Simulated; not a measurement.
Values are calculated unless marked as measured or tabulated.
Task: Coulomb parameter of the 5f shell of the curium ion Cm3+ in the model configuration [Rn] 5f6 7s1, as a second difference U = [E(n + 1) + E(n - 1) - 2 E(n)] / (1)^2 with all orbitals relaxed. "Bare": the charge of the atom changes with n. "Screened": the 7s shell takes up the change at fixed total charge, which measures U(5f,5f) + U(7s,7s) - 2 U(5f,7s). Code: a radial shooting solver on a logarithmic mesh with Libxc functionals. Model: scalar-relativistic Kohn-Sham, r2SCAN, spin-unpolarised, spherical densities, finite nucleus; meta-GGA in the generalised Kohn-Sham scheme; Fermi nuclear charge, rms radius 5.8153 fm. Estimate both.

Result: U(bare) = 15.321 eV, U(screened by 7s) = 4.046 eV, against the Slater integral F0(5f,5f) = 21.440 eV with frozen orbitals.

Timing: 5 timed runs behind this took 0.13 to 0.15 s of wall time each (median 0.14 s), on one thread (processor not recorded).
